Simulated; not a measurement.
Dispersion coefficients C6 (hartree bohr^6) between ground-configuration atoms and ions, from the Casimir-Polder integral (3/pi) of alpha_A(iw) alpha_B(iw). All-electron calculation, scalar-relativistic Kohn-Sham, LB94 model potential, spin-polarised, spherical densities, finite nucleus; open shells are filled with parallel spins first (spin-orbit coupling, left out, can overturn this in heavy ions); Fermi nuclear charge, rms radius of each element as measured or else 0.836 A^(1/3) + 0.57 fm. Program: a radial shooting solver on a logarithmic mesh with Libxc functionals. Response by self-consistent Sternheimer equations with the Hartree and adiabatic LDA kernel, the relativistic mass of each level held fixed and spin-orbit coupling left out. For heavy and open-shell atoms this level of theory can miss by tens of per cent.

\begin{tabular}{lrrrr}
C6 & Pa & As2+ & Ac+ & Nd+ \\ \hline
Pa & 1949 &  &  &  \\
As2+ & 240.5 & 38.32 &  &  \\
Ac+ & 1466 & 188.4 & 1111 &  \\
Nd+ & 1080 & 134.9 & 813.1 & 600.6 \\
\end{tabular}

Static polarisabilities (bohr^3): Pa ([Rn] 5f2 6d1 7s2) 121.9, As2+ ([Ar] 3d10 4s2 4p1) 9.112, Ac+ ([Rn] 7s2) 83.08, Nd+ ([Xe] 4f4 6s1) 68.87. The combination rule 2 Ca Cb / ((alpha_b/alpha_a) Ca + (alpha_a/alpha_b) Cb) gives 810.9 for Ac+-Nd+, against 813.1 from the integral.

Cost: 4 timed runs behind this needed 1.7 to 4.9 s of wall time each, on one thread (processor not recorded).
